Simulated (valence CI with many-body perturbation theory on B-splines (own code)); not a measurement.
## Mt CIII in brief

Level of theory: configuration interaction combined with many-body perturbation theory (CI+MBPT): five valence electrons over a frozen Dirac-Fock core [He], a basis of 9 s, 9 p, 8 d, 6 f, 3 g, 1 h functions for each j, with the one-electron correlation potential Σ1, the two-electron term Σ2, the three-electron term Σ3, Breit, model QED; selected CI, second order for the rest (own B-spline code, finite nucleus).

The last digits are not significant, and no measured levels were compared; by estimate large intervals hold to a few tenths of a per cent, small ones and those within an open d or f shell to about a per cent. Among the levels kept, up to 1600 cm⁻¹ of a level comes from second order outside the variational space, and about a tenth of that is noise between levels of different J, which matters for small intervals.

Levels are named by their leading jj configuration (3d3/2^4 stands for four electrons in 3d with j = 3/2), which in mixed levels can hold well under half, so a name can repeat and another be missing.

Rates and lifetimes use the calculated energies. Strong lines usually hold to 10 to 20 %, long lifetimes can be off by a factor of two.

What is the ground level?

(2s^2 2p1/2^2 2p3/2) J=3/2, composition 50 % 2s2.2p3 2P° + 28 % 2s2.2p3 2D° + 23 % 2s2.2p3 4S°, g = 1.256.

What is the ionisation energy?

38299 eV; NIST lists 38300 ± 500 eV (theoretical).

How well does LS coupling describe the low levels?

Among the lowest 20 levels the leading LS term, summed over configurations, holds 61 % on average. For single configurations the figures are 61 % in LS and 100 % in jj coupling. Terms mix most in the J = 3/2 level at 21225 eV, where the leading one holds 37 %.

What are the static dipole polarisabilities of the lowest levels?

(2s^2 2p1/2^2 2p3/2) J=3/2 5.84e-06 (tensor 7.1e-07) bohr³, of which the core gives 2.68e-08.

Among levels below 32054 eV, which E1 lines absorb most strongly from the ground level?

to (2s^2 2p1/2^2 3d5/2) J=5/2 at 0.05648 nm, f = 0.528; to (2s^2 2p1/2 2p3/2 3d3/2) J=5/2 at 0.03998 nm, f = 0.387; to (2s 2p1/2^2 2p3/2^2) J=3/2 at 0.1195 nm, f = 0.288.

Where does the other parity begin?

At (2s 2p1/2^2 2p3/2^2) J=5/2, 10178 eV.

The run behind this took 2.8 min (wall time) on one thread of Arm Neoverse V1. The host was shared with other jobs.
